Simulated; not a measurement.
Reactions of FH7OSi3 (`O[SiH](F)[SiH2][SiH3]`).

Program: an electronic-structure code. Geometries: PBE0-D4/def2-TZVP. ΔE: electronic, gas phase. CBS: MP2 limit from def2 TZ/QZ plus the TZ coupled-cluster correction, frozen cores. This one scheme is used for every species. Functionals use def2-TZVPP. B3LYP here is the variant with VWN-RPA as its local correlation; programs differ in this. def2 core potentials past Kr. For I outer-core shells are correlated without core-valence functions, which leaves a few kJ/mol of doubt a bond. Each species was taken in one conformer, which may not be the lowest.

```tsv
reaction	PBE-D4 (kcal/mol)	CCSD/CBS(def2) (kcal/mol)	B3LYP-D4 (kcal/mol)	r2SCAN-D4 (kcal/mol)
`O[SiH](F)[SiH2][SiH3]` + CH₃SH → `CS[SiH2][SiH3]` + `O[SiH2]F`	-11.4	-15.0	-13.8	-13.6
`O[SiH](F)[SiH2][SiH3]` + HI → `O[SiH](F)[SiH2]I` + SiH₄	-17.1	-20.7	-19.5	-18.8
`O[SiH](F)[SiH2][SiH3]` + `C=C=C` → `C=C=C[SiH2][SiH3]` + `O[SiH2]F`	-0.4	-4.1	-3.1	-2.6
`O[SiH](F)[SiH2][SiH3]` + `FBO[SiH3]` → `FBO[SiH2][SiH3]` + `O[SiH](F)[SiH3]`	2.6	2.6	2.2	2.8
`O[SiH](F)[SiH2][SiH3]` + H₂S → `O[SiH](F)[SiH2]S` + SiH₄	-10.4	-12.2	-12.4	-12.0
`O[SiH](F)[SiH2][SiH3]` + `O[SiH3]` → `[SiH3]O[SiH2][SiH3]` + `O[SiH2]F`	-17.6	-25.5	-24.4	-22.2
`O[SiH](F)[SiH2][SiH3]` + `CN[SiH2]O` → `CN([SiH2]O)[SiH](O)F` + `[SiH3][SiH3]`	-15.5	-21.2	-20.2	-20.0
`O[SiH](F)[SiH2][SiH3]` + HCl → `O[SiH](F)[SiH2]Cl` + SiH₄	-16.6	-20.5	-20.3	-19.3
`O[SiH](F)[SiH2][SiH3]` + H₂S → `O[SiH](S)[SiH2][SiH3]` + H–F	16.6	19.8	20.0	19.8
`O[SiH](F)[SiH2][SiH3]` + `BNC=C` → `BN(C=C)[SiH2][SiH3]` + `O[SiH2]F`	-1.9	-8.1	-6.4	-4.6
```

Q: Give the CCSD(T)/CBS values in the same order. (Best estimate.)

A: Computed: -14.9, -20.6, -4.0, 2.7, -12.3, -24.4, -21.1, -20.0, 18.7, -8.3 kcal/mol.

Largest T1 diagnostic: 0.014, for `BN(C=C)[SiH2][SiH3]`.

Wall times of runs on species here (2 to 16 atoms): PBE-D4/def2-TZVPP single point (25 runs), 0.2 to 13 s each on 2 to 4 threads, plus one NVIDIA H100 GPU for 2 of the runs; PBE0-D4/def2-TZVP vibrational analysis (20 runs), 1.2 s to 6.1 min each on 2 to 4 threads, plus one NVIDIA H100 GPU for one of the runs. They ran on various AMD EPYC, Arm Neoverse and Intel Xeon processors (where recorded). Some hosts and some GPUs were shared, and the program was a development build.
